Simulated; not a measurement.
Reactions of ClH₂NSn, SMILES `[NH2][Sn][Cl]`.

Computed with an electronic-structure code on PBE0-D4/def2-TZVP structures; ΔE is electronic, products minus reactants. CCSD(T)/CBS is the MP2 limit (def2-TZVPP, def2-QZVPP) plus CCSD(T) − MP2 in def2-TZVPP, frozen cores. This one scheme is used for every species, atoms too. No spin–orbit coupling; open shells (•) take unrestricted orbitals. Spin–orbit coupling would lower the free atoms: a little for Cl; strongly for Sn. def2 core potentials past Kr. For Br, Sn, Ti outer-core shells are correlated without core-valence functions, so the limit isn't a true one: a few kJ/mol of doubt a bond, and 10 to 20 or more in all where bonds break to atoms. Scalar relativity is left out up to krypton. One conformer a species, not always the lowest.

(1) Order these by ΔE at CCSD(T)/CBS, lowest first. (Estimate.)
A. `[NH2][Sn][Cl]` + H₂S → `[NH2][Sn][SH]` + HCl
B. `[NH2][Sn][Cl]` → Cl• + 2 H• + N• + Sn•
C. `[NH2][Sn][Cl]` + `CBN(C)C` → `C[N](C)[Sn][Cl]` + `CBN`
D. `[NH2][Sn][Cl]` + `CC1=CC(C)=[O+][Ti-]([OH])([OH])([OH])[O]1` → `CC1=CC(C)=[O+][Sn-]([Cl])[O]1` + `[NH2][Ti]([OH])([OH])[OH]`
E. `[NH2][Sn][Cl]` + H₂S → `[SH][Sn][Cl]` + NH₃
F. `[NH2][Sn][Cl]` + `COC1=N[SiH]1C` → `C[O][Sn][Cl]` + `C[SiH]1N=C1N`
G. `[NH2][Sn][Cl]` + `N=C(F)O[SiH3]` → `[NH2][Sn][O][SiH3]` + `N=C(F)Cl`
H. `[NH2][Sn][Cl]` + `[SiH3]OB(Cl)Br` → `[NH2][Sn][Br]` + `[SiH3]OB(Cl)Cl`

Largest T1 diagnostic: 0.024, for `[NH2][Ti]([OH])([OH])[OH]`.

## Answers

(1) E (-0.56 eV), F (-0.34 eV), H (-0.21 eV), D (-0.11 eV), C (0.00 eV), A (+0.40 eV), G (+0.76 eV), B (+15.65 eV).

Wall times of runs on species here (2 to 21 atoms): PBE0-D4/def2-TZVPP single point (21 runs), 0.2 to 7.5 s each on 2 to 5 threads, plus one NVIDIA H100 GPU for 2 of the runs; PBE0-D4/def2-TZVP vibrational analysis (17 runs), 1.5 s to 3.4 min each on 2 to 4 threads, plus one NVIDIA H100 GPU for one of the runs. They ran on various AMD EPYC, Arm Neoverse and Intel Xeon processors (where recorded). Some hosts and some GPUs were shared, and the program was a development build.
